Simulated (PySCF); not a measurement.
## Excitation energy of Cm by level of theory

Cm [Rn] 5f7 6d1 7s2 (9D) → Cm [Rn] 5f7 6d3 (11F), as a difference of total energies. All numbers are calculated (PySCF 2.14, scalar relativity by spin-free X2C-1e, in ANO-RCC-VTZP (9s8p6d4f2g1h, 120 functions)). The calculations carry no spin-orbit coupling.

```csv
method,excitation energy (eV)
UHF,3.169
MN15,4.352
BP86,3.822
```
